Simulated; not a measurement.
Reactions of CH8ClNOSi2 (`CN([SiH2]O)[SiH2]Cl`).

Program: an electronic-structure code. Geometries: PBE0-D4/def2-TZVP. ΔE: electronic, gas phase. CCSD(T)/CBS adds triple-zeta CCSD(T) − MP2 to the extrapolated MP2 energy (def2 sets, frozen cores). This one scheme is used for every species. def2 core potentials past Kr. For Ge, Sb, Se outer-core shells are correlated without core-valence functions, which leaves a few kJ/mol of doubt a bond. Scalar relativity is left out up to krypton. Each species was taken in one conformer, which may not be the lowest.

```json
{"reaction": "`CN([SiH2]O)[SiH2]Cl` + `N=C(N)S` → `N=C(S)N[SiH2]O` + `CN[SiH2]Cl`", "MP2/CBS(def2) (kJ/mol)": "8", "CCSD(T)/CBS(def2) (kJ/mol)": "7"}
{"reaction": "`CN([SiH2]O)[SiH2]Cl` + `N=C([SiH3])[SeH]` → `N=C([SeH])[SiH2]Cl` + `CN([SiH3])[SiH2]O`", "MP2/CBS(def2) (kJ/mol)": "7", "CCSD(T)/CBS(def2) (kJ/mol)": "8"}
{"reaction": "`CN([SiH2]O)[SiH2]Cl` + `C=C[SiH2]N[SiH3]` → `C=C[SiH2]N[SiH2]O` + `CN([SiH3])[SiH2]Cl`", "MP2/CBS(def2) (kJ/mol)": "-6", "CCSD(T)/CBS(def2) (kJ/mol)": "-5"}
{"reaction": "`CN([SiH2]O)[SiH2]Cl` + `C[CH](C)[AlH][OH]` → `[OH][AlH][SiH2]O` + `CC(C)N(C)[SiH2]Cl`", "MP2/CBS(def2) (kJ/mol)": "122", "CCSD(T)/CBS(def2) (kJ/mol)": "112"}
{"reaction": "`CN([SiH2]O)[SiH2]Cl` + `C[SiH2]S[SiH2]F` → `C[SiH2]S[SiH2]Cl` + `CN([SiH2]O)[SiH2]F`", "MP2/CBS(def2) (kJ/mol)": "-6", "CCSD(T)/CBS(def2) (kJ/mol)": "-6"}
{"reaction": "`CN([SiH2]O)[SiH2]Cl` + `C[NH][GeH3]` → `C[N]([GeH3])[SiH2]O` + `CN[SiH2]Cl`", "MP2/CBS(def2) (kJ/mol)": "-12", "CCSD(T)/CBS(def2) (kJ/mol)": "-12"}
{"reaction": "`CN([SiH2]O)[SiH2]Cl` + `O[SiH2]SS` → `SS[SiH2]Cl` + `CN([SiH2]O)[SiH2]O`", "MP2/CBS(def2) (kJ/mol)": "3", "CCSD(T)/CBS(def2) (kJ/mol)": "3"}
{"reaction": "`CN([SiH2]O)[SiH2]Cl` + `C[SiH2][SiH2]O` → `O[SiH2][SiH2][SiH2]Cl` + `CN(C)[SiH2]O`", "MP2/CBS(def2) (kJ/mol)": "138", "CCSD(T)/CBS(def2) (kJ/mol)": "128"}
{"reaction": "`CN([SiH2]O)[SiH2]Cl` + `F[SiH2][SbH2]` → `Cl[SiH2][SbH2]` + `CN([SiH2]O)[SiH2]F`", "MP2/CBS(def2) (kJ/mol)": "-20", "CCSD(T)/CBS(def2) (kJ/mol)": "-20"}
{"reaction": "`CN([SiH2]O)[SiH2]Cl` + `O[SiH](Cl)Cl` → `Cl[SiH2]O[SiH](Cl)Cl` + `CN[SiH2]O`", "MP2/CBS(def2) (kJ/mol)": "-47", "CCSD(T)/CBS(def2) (kJ/mol)": "-49"}
```

Largest T1 diagnostic: 0.014, for `N=C(N)S`.

Wall times of runs on species here (6 to 19 atoms): PBE0-D4/def2-TZVP relaxation (29 runs), 8 s to 2.1 min each on 2 to 4 threads, plus one NVIDIA H100 GPU for 9 of the runs; PBE0-D4/def2-TZVP vibrational analysis (16 runs), 29 s to 4 min each on 2 to 4 threads, plus one NVIDIA H100 GPU for one of the runs. They ran on various AMD EPYC, Arm Neoverse and Intel Xeon processors (where recorded). Some hosts and some GPUs were shared, so the times are rough. The program was a development build.
